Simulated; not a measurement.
Reactions of BFH5NSi, SMILES `FBN[SiH3]`.

Isolated molecules relaxed with PBE0-D4/def2-TZVP; ΔE leaves out vibrations. CCSD(T)/CBS is the MP2 limit (def2-TZVPP, def2-QZVPP) plus CCSD(T) − MP2 in def2-TZVPP, frozen cores. This one scheme is used for every species. Functionals use def2-TZVPP. Elements past krypton have def2 core potentials. For Br, In outer-core shells are correlated without core-valence functions, which leaves a few kJ/mol of doubt a bond. Scalar relativity is left out up to krypton. Each species was taken in one conformer, which may not be the lowest.

```csv
reaction,ωB97X-V (kJ/mol),MP2/CBS(def2) (kJ/mol)
`FBN[SiH3]` + `[F][AlH][SH]` → `[F][AlH][S][SiH3]` + `NBF`,-18,-22
`FBN[SiH3]` + `C=N` → `C=NBF` + `N[SiH3]`,45,46
`FBN[SiH3]` + `C[SiH2]Cl` → `[SiH3]C[SiH2]Cl` + `NBF`,39,40
`FBN[SiH3]` + H₂O → `OBF` + `N[SiH3]`,-20,-14
`FBN[SiH3]` + `C=C(N)[SiH3]` → `C=C([SiH3])NBF` + `N[SiH3]`,-1,-3
`FBN[SiH3]` + `O[SiH2][AlH2]` → `[AlH2][SiH2]O[SiH3]` + `NBF`,-61,-61
`FBN[SiH3]` + `[OH][InH][Br]` → `[SiH3][O][InH][Br]` + `NBF`,-66,-67
`FBN[SiH3]` + `NCBCl` → `[SiH3]NCBCl` + `NBF`,5,5
`FBN[SiH3]` + `[CH2]1[NH][AlH]1` → `[SiH3][N]1[CH2][AlH]1` + `NBF`,-28,-31
`FBN[SiH3]` + `O[SiH2]O` → `O[SiH2]OBF` + `N[SiH3]`,-13,-11
```

(1) Give the CCSD(T)/CBS values in the same order. (Best estimate.)

Largest T1 diagnostic: 0.015, for `[CH2]1[NH][AlH]1`.

Answers

(1) The calculation gave: -18, 48, 40, -14, -3, -61, -66, 6, -28, -12 kJ/mol.

Wall times of runs on species here (3 to 13 atoms): PBE0-D4/def2-TZVPP single point (23 runs), 0.2 to 5.5 s each; PBE0-D4/def2-TZVP vibrational analysis (20 runs), 0.8 s to 3.5 min each. They ran on 2 to 4 threads of various AMD EPYC, Arm Neoverse and Intel Xeon processors (where recorded). Some hosts were shared, so the times are rough. The program was a development build.
